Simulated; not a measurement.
The numbers below are computed, except where a source is named.
Effect of the nuclear size on the dubnium ion Db12+, [Rn] 5f7. Code: a radial shooting solver on a logarithmic mesh with Libxc functionals. Model: Dirac Kohn-Sham, PBE, spin-unpolarised, spherical densities, finite nucleus; open shells are shared between the two j in proportion to 2j + 1; Fermi nuclear charge, rms radius 5.96 fm. The rms radius is varied about that value; shifts are against it.

rms radius (fm)  total energy shift (eV)  density at nucleus (e/bohr^3)  1s1/2 shift (meV)  2s1/2 shift (meV)  5p1/2 shift (meV)  6s1/2 shift (meV)  6p1/2 shift (meV)  6p3/2 shift (meV)  7s1/2 (empty) shift (meV)
4.8573                              -456                      2.204e+07            -168000             -32900              -73.0               -172              -16.2               12.0                      -58.8
5.5904                              -155                      1.975e+07             -57200             -11200              -24.9              -58.3              -5.54               4.10                      -20.0
5.9599                                 0                      1.878e+07              0.000              0.000              0.000              0.000              0.000              0.000                      0.000
6.5023                               232                      1.754e+07              85400              16700               37.4               86.9               8.31              -6.12                       29.8
7.1638                               520                      1.626e+07             192000              37400               84.2                195               18.7              -13.7                       66.9

Slopes of the eigenvalues against <r^2> in GHz/fm^2, as finite differences over the two radii next to the reference (eigenvalue slopes, not the field-shift constants of lines): 1s1/2 3130000, 2s1/2 611000, 5p1/2 1370, 6s1/2 3180, 6p1/2 304, 6p3/2 -224, 7s1/2 (empty) 1090.

Timing: 5 timed runs behind this took 0.2 to 0.21 s of wall time each (median 0.2 s), on one thread (processor not recorded).
